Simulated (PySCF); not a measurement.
Method: TPSSh-D3(BJ)/def2-TZVP // PBE0-D3(BJ)/def2-SVP (PySCF).

```python
import json, numpy as np
from pyscf import gto, dft
from fastk import lowrank_exchange
atoms = """
C     -1.606552     2.049808    -0.226868
C     -0.469356     1.250341    -0.847955
C     -0.027343    -0.024999    -0.101316
Si     0.459806     0.419670     1.700440
C      1.183527    -0.647462    -0.826378
C      2.460261     0.181084    -0.865700
C     -1.190466    -1.038078    -0.088113
C     -0.964862    -2.332063     0.681836
H     -1.353332     2.407111     0.784840
H     -1.830232     2.938961    -0.835285
H     -2.536654     1.467708    -0.147155
H      0.399550     1.918640    -0.959951
H     -0.751873     0.953386    -1.876412
H      1.136650     1.753687     1.762035
H      1.398836    -0.597137     2.271241
H     -0.746136     0.477252     2.585792
H      0.868242    -0.880378    -1.861777
H      1.418120    -1.618713    -0.361848
H      2.838966     0.401211     0.145958
H      2.323058     1.142635    -1.382277
H      3.256645    -0.362436    -1.395943
H     -2.088147    -0.546890     0.320601
H     -1.435055    -1.278327    -1.140811
H     -1.859061    -2.971397     0.632133
H     -0.761289    -2.145354     1.749094
H     -0.123303    -2.918256     0.283817
"""
def scf(charge, spin, dm0=None):
    mol = gto.M(atom=atoms, basis='def2-tzvp', ecp={}, charge=charge, spin=spin, verbose=4, max_memory=5040)
    mf = dft.KS(mol, xc='tpssh').density_fit(auxbasis="def2-universal-jkfit")
    mf.disp = 'd3bj'
    mf.grids.level = 3
    mf.conv_tol = 1e-8
    mf.max_cycle = 60
    mf.kernel(dm0)
    if not mf.converged:
        mf = mf.newton().run(mf.mo_coeff, mf.mo_occ).undo_soscf()
    return mf
mf = scf(0, 0)
lowrank_exchange(mf)  # same exchange matrices as the stock routine, built faster for response steps
e, occ = np.ravel(mf.mo_energy), np.ravel(mf.mo_occ)
ev = 27.211386245988
occupied, empty = np.sort(e[occ > 0]) * ev, np.sort(e[occ == 0]) * ev
print("highest occupied levels (eV):", np.round(occupied[-6:], 3))
print("lowest empty levels (eV):", np.round(empty[:6], 3))
res = dict(converged=bool(mf.converged), energy=mf.e_tot, dispersion=float(mf.get_dispersion()) if mf.do_disp() else 0.0, nlc=bool(mf.do_nlc()), nao=mf.mol.nao, cycles=mf.cycles,
           occupied=occupied[-8:].tolist(), empty=empty[:8].tolist(), dipole=mf.dip_moment().tolist(), s2=float(mf.spin_square()[0]),
           mulliken=mf.mulliken_pop(verbose=3)[1].tolist(), meta_lowdin=mf.mulliken_meta(verbose=3)[1].tolist())
mf.grids = dft.gen_grid.Grids(mf.mol).set(level=2).build()  # coarser grid for the response steps
for singlet, n in ((True, 6), (False, 3)):
    td = mf.TDA(); td.singlet = singlet; td.nstates = n; td.conv_tol = 1e-4; td.kernel(); td.analyze(verbose=3)
    res["singlets" if singlet else "triplets"] = dict(e=(td.e * ev).tolist(), converged=np.ravel(td.converged).tolist(), f=td.oscillator_strength().tolist() if singlet else None)
dm = mf.make_rdm1()
res["vertical"] = []
for charge, spin in [(1, 1)]:
    ion = scf(charge, spin, np.array([dm / 2, dm / 2]) if dm.ndim == 2 else dm.sum(0))
    res["vertical"].append(dict(charge=charge, spin=spin, energy=ion.e_tot, converged=bool(ion.converged), s2=float(ion.spin_square()[0]), homo=float(np.ravel(ion.mo_energy)[np.ravel(ion.mo_occ) > 0].max() * ev)))
json.dump(res, open("result.json", "w"))
```

Output (fastk is a local helper that only speeds up exchange builds; the second block of atomic charges is the meta-Löwdin one):

```
nuclear repulsion = 499.143833939224
number of shells = 162
number of NR pGTOs = 529
number of NR cGTOs = 362
basis = def2-tzvp
ecp = {}

******** <class 'pyscf.df.df_jk.DFRKS'> ********
method = DFRKS
initial guess = minao
damping factor = 0
level_shift factor = 0
DIIS = <class 'pyscf.scf.diis.CDIIS'>
diis_start_cycle = 1
diis_space = 8
diis_damp = 0
SCF conv_tol = 1e-08
SCF conv_tol_grad = None
SCF max_cycles = 60
direct_scf = False
XC library pyscf.dft.libxc version 7.1.2
    S. Lehtola, C. Steigemann, M. J. T. Oliveira, and M. A. L. Marques,  SoftwareX 7, 1–5 (2018)
XC functionals = tpssh
    V. N. Staroverov, G. E. Scuseria, J. Tao, and J. P. Perdew,  J. Chem. Phys. 119, 12129 (2003)
radial grids:
    Treutler-Ahlrichs [JCP 102, 346 (1995); DOI:10.1063/1.469408] (M4) radial grids

becke partition: Becke, JCP 88, 2547 (1988); DOI:10.1063/1.454033
grids dens level: 3
symmetrized grids: False
small_rho_cutoff = 0
Initial guess from minao.
tot grids = 294552
******** <class 'pyscf.df.df.DF'> ********
auxbasis = def2-universal-jkfit
Calc dispersion correction with DFTD3.
Parameters: xc=tpssh, version=d3bj, atm=False
init E= -567.292864525326
  HOMO = -0.317459061537985  LUMO = -0.0225965712161463  gap/eV = 8.02362
cycle= 1 E= -567.169175184506  delta_E= 0.124  |g|= 0.573  |ddm|= 3.47
  HOMO = -0.200308031463404  LUMO = 0.0495883376164859  gap/eV = 6.80003
cycle= 2 E= -567.104664573434  delta_E= 0.0645  |g|= 0.748  |ddm|= 1.33
  HOMO = -0.269795217879366  LUMO = 0.028491137334058  gap/eV = 8.11679
cycle= 3 E= -567.255034111919  delta_E= -0.15  |g|= 0.0926  |ddm|= 0.894
  HOMO = -0.256257250948828  LUMO = 0.0298290316248988  gap/eV = 7.78480
cycle= 4 E= -567.256490238813  delta_E= -0.00146  |g|= 0.0569  |ddm|= 0.131
  HOMO = -0.261696105202127  LUMO = 0.0290394944594807  gap/eV = 7.91132
cycle= 5 E= -567.257287086379  delta_E= -0.000797  |g|= 0.0079  |ddm|= 0.046
  HOMO = -0.26169554480084  LUMO = 0.0291348821127381  gap/eV = 7.91390
cycle= 6 E= -567.257300543284  delta_E= -1.35e-05  |g|= 0.00146  |ddm|= 0.00813
  HOMO = -0.261573978498308  LUMO = 0.0292140396968509  gap/eV = 7.91275
cycle= 7 E= -567.257301013016  delta_E= -4.7e-07  |g|= 0.000524  |ddm|= 0.00165
  HOMO = -0.261566575583572  LUMO = 0.0292066497064172  gap/eV = 7.91234
cycle= 8 E= -567.257301075054  delta_E= -6.2e-08  |g|= 0.000101  |ddm|= 0.00042
  HOMO = -0.26157970446188  LUMO = 0.0292009033243292  gap/eV = 7.91254
cycle= 9 E= -567.257301077498  delta_E= -2.44e-09  |g|= 2.99e-05  |ddm|= 0.000138
  HOMO = -0.261577072386341  LUMO = 0.0292035086785597  gap/eV = 7.91254
Extra cycle  E= -567.257301077402  delta_E= 9.64e-11  |g|= 3.6e-05  |ddm|= 8.71e-05
converged SCF energy = -567.257301077402
highest occupied levels (eV): [-9.058 -8.632 -8.631 -7.962 -7.961 -7.118]
lowest empty levels (eV): [0.795 1.013 1.014 1.022 1.68  1.701]
Calc dispersion correction with DFTD3.
Parameters: xc=tpssh, version=d3bj, atm=False
Dipole moment(X, Y, Z, Debye): -0.25490, -0.23275, -0.94318
 ** Mulliken atomic charges  **
charge of    0C =     -0.38007
charge of    1C =     -0.16645
charge of    2C =      0.03030
charge of    3Si =      0.04982
charge of    4C =     -0.16643
charge of    5C =     -0.37998
charge of    6C =     -0.16654
charge of    7C =     -0.37982
charge of    8H =      0.13184
charge of    9H =      0.12021
charge of   10H =      0.11790
charge of   11H =      0.09440
charge of   12H =      0.08085
charge of   13H =     -0.02562
charge of   14H =     -0.02549
charge of   15H =     -0.02551
charge of   16H =      0.08104
charge of   17H =      0.09436
charge of   18H =      0.13179
charge of   19H =      0.11785
charge of   20H =      0.12028
charge of   21H =      0.09443
charge of   22H =      0.08095
charge of   23H =      0.12024
charge of   24H =      0.13184
charge of   25H =      0.11784
 ** Mulliken atomic charges  **
charge of    0C =     -0.31439
charge of    1C =     -0.17628
charge of    2C =     -0.15174
charge of    3Si =      0.45868
charge of    4C =     -0.17630
charge of    5C =     -0.31441
charge of    6C =     -0.17629
charge of    7C =     -0.31439
charge of    8H =      0.10101
charge of    9H =      0.10819
charge of   10H =      0.10084
charge of   11H =      0.09460
charge of   12H =      0.08757
charge of   13H =     -0.10385
charge of   14H =     -0.10382
charge of   15H =     -0.10384
charge of   16H =      0.08757
charge of   17H =      0.09460
charge of   18H =      0.10100
charge of   19H =      0.10085
charge of   20H =      0.10819
charge of   21H =      0.09460
charge of   22H =      0.08759
charge of   23H =      0.10818
charge of   24H =      0.10100
charge of   25H =      0.10085
tot grids = 187080

******** <class 'pyscf.tdscf.rks.TDA'> for <class 'pyscf.df.df_jk.DFRKS'> ********
nstates = 6 singlet
deg_eia_thresh = 1.000e-03
wfnsym = None
conv_tol = 0.0001
eigh lindep = 1e-12
eigh level_shift = 0
eigh max_cycle = 100

Excitation energies (eV)
[7.56300053 7.68375914 7.68445261 7.96879181 8.32375988 8.32406677]

** Singlet excitation energies and oscillator strengths **
Excited State   1:      7.56300 eV    163.94 nm  f=0.0078
Excited State   2:      7.68376 eV    161.36 nm  f=0.0106
Excited State   3:      7.68445 eV    161.34 nm  f=0.0107
Excited State   4:      7.96879 eV    155.59 nm  f=0.3939
Excited State   5:      8.32376 eV    148.95 nm  f=0.0002
Excited State   6:      8.32407 eV    148.95 nm  f=0.0002

******** <class 'pyscf.tdscf.rks.TDA'> for <class 'pyscf.df.df_jk.DFRKS'> ********
nstates = 3 triplet
deg_eia_thresh = 1.000e-03
wfnsym = None
conv_tol = 0.0001
eigh lindep = 1e-12
eigh level_shift = 0
eigh max_cycle = 100

Excitation energies (eV)
[7.04244603 7.38329671 7.38407309]

** Triplet excitation energies and oscillator strengths **
Excited State   1:      7.04245 eV    176.05 nm  f=0.0000
Excited State   2:      7.38330 eV    167.93 nm  f=0.0000
Excited State   3:      7.38407 eV    167.91 nm  f=0.0000

nuclear repulsion = 499.143833939224
number of shells = 162
number of NR pGTOs = 529
number of NR cGTOs = 362
basis = def2-tzvp
ecp = {}

******** <class 'pyscf.df.df_jk.DFUKS'> ********
method = DFUKS
initial guess = minao
damping factor = 0
level_shift factor = 0
DIIS = <class 'pyscf.scf.diis.CDIIS'>
diis_start_cycle = 1
diis_space = 8
diis_damp = 0
SCF conv_tol = 1e-08
SCF conv_tol_grad = None
SCF max_cycles = 60
direct_scf = False
number electrons alpha = 37  beta = 36
XC library pyscf.dft.libxc version 7.1.2
    S. Lehtola, C. Steigemann, M. J. T. Oliveira, and M. A. L. Marques,  SoftwareX 7, 1–5 (2018)
XC functionals = tpssh
    V. N. Staroverov, G. E. Scuseria, J. Tao, and J. P. Perdew,  J. Chem. Phys. 119, 12129 (2003)
radial grids:
    Treutler-Ahlrichs [JCP 102, 346 (1995); DOI:10.1063/1.469408] (M4) radial grids

becke partition: Becke, JCP 88, 2547 (1988); DOI:10.1063/1.454033
grids dens level: 3
symmetrized grids: False
small_rho_cutoff = 0
tot grids = 294552
******** <class 'pyscf.df.df.DF'> ********
auxbasis = def2-universal-jkfit
Calc dispersion correction with DFTD3.
Parameters: xc=tpssh, version=d3bj, atm=False
init E= -567.257301077402
  alpha nocc = 37  HOMO = -0.261580770244539  LUMO = 0.0292005467363731
  beta  nocc = 36  HOMO = -0.292570413489291  LUMO = -0.261580770244542

WARN: HOMO -0.261580770244539 >= LUMO -0.261580770244542

cycle= 1 E= -566.86856298864  delta_E= 0.389  |g|= 0.268  |ddm|= 0.501
  alpha nocc = 37  HOMO = -0.512823260155559  LUMO = -0.19118681606863
  beta  nocc = 36  HOMO = -0.511615699467124  LUMO = -0.501559378600764
  HOMO = -0.511615699467  LUMO = -0.501559378601  gap/eV = 0.27365
cycle= 2 E= -566.759928422484  delta_E= 0.109  |g|= 0.528  |ddm|= 0.791
  alpha nocc = 37  HOMO = -0.480790872418853  LUMO = -0.140909498514919
  beta  nocc = 36  HOMO = -0.478739848367925  LUMO = -0.433264122821267
  HOMO = -0.478739848368  LUMO = -0.433264122821  gap/eV = 1.23746
cycle= 3 E= -566.914268959679  delta_E= -0.154  |g|= 0.0493  |ddm|= 0.411
  alpha nocc = 37  HOMO = -0.472193815605211  LUMO = -0.135042874881831
  beta  nocc = 36  HOMO = -0.470363001997044  LUMO = -0.422600902386815
  HOMO = -0.470363001997  LUMO = -0.422600902387  gap/eV = 1.29967
cycle= 4 E= -566.915317769272  delta_E= -0.00105  |g|= 0.0227  |ddm|= 0.0529
  alpha nocc = 37  HOMO = -0.473462401639231  LUMO = -0.134060802744254
  beta  nocc = 36  HOMO = -0.471729830359633  LUMO = -0.420702991459233
  HOMO = -0.47172983036  LUMO = -0.420702991459  gap/eV = 1.38851
cycle= 5 E= -566.915582299934  delta_E= -0.000265  |g|= 0.00617  |ddm|= 0.0204
  alpha nocc = 37  HOMO = -0.473124632954537  LUMO = -0.134980987230632
  beta  nocc = 36  HOMO = -0.471454404347676  LUMO = -0.420741540963036
  HOMO = -0.471454404348  LUMO = -0.420741540963  gap/eV = 1.37997
cycle= 6 E= -566.915604135497  delta_E= -2.18e-05  |g|= 0.00284  |ddm|= 0.00981
  alpha nocc = 37  HOMO = -0.473421161443002  LUMO = -0.134955285905718
  beta  nocc = 36  HOMO = -0.471769243513768  LUMO = -0.420793090500336
  HOMO = -0.471769243514  LUMO = -0.4207930905  gap/eV = 1.38713
cycle= 7 E= -566.915608441215  delta_E= -4.31e-06  |g|= 0.0011  |ddm|= 0.00357
  alpha nocc = 37  HOMO = -0.473465058631684  LUMO = -0.135044102489444
  beta  nocc = 36  HOMO = -0.471815264537027  LUMO = -0.420781829729517
  HOMO = -0.471815264537  LUMO = -0.42078182973  gap/eV = 1.38869
cycle= 8 E= -566.915609113099  delta_E= -6.72e-07  |g|= 0.000335  |ddm|= 0.00154
  alpha nocc = 37  HOMO = -0.473465020436483  LUMO = -0.135048342652563
  beta  nocc = 36  HOMO = -0.471815305092945  LUMO = -0.420780255050513
  HOMO = -0.471815305093  LUMO = -0.420780255051  gap/eV = 1.38873
cycle= 9 E= -566.915609178047  delta_E= -6.49e-08  |g|= 8.13e-05  |ddm|= 0.00039
  alpha nocc = 37  HOMO = -0.473459441246011  LUMO = -0.13504406765098
  beta  nocc = 36  HOMO = -0.471808848444411  LUMO = -0.420775188235361
  HOMO = -0.471808848444  LUMO = -0.420775188235  gap/eV = 1.38870
cycle= 10 E= -566.915609183508  delta_E= -5.46e-09  |g|= 4.1e-05  |ddm|= 0.000141
  alpha nocc = 37  HOMO = -0.47346019181395  LUMO = -0.13505029676662
  beta  nocc = 36  HOMO = -0.471809358702864  LUMO = -0.420778676806389
  HOMO = -0.471809358703  LUMO = -0.420778676806  gap/eV = 1.38862
Extra cycle  E= -566.915609184149  delta_E= -6.4e-10  |g|= 3.71e-05  |ddm|= 9.38e-05
converged SCF energy = -566.915609184149  <S^2> = 0.75321763  2S+1 = 2.003215
```

Cost: about 70 core-minutes (a rough figure).
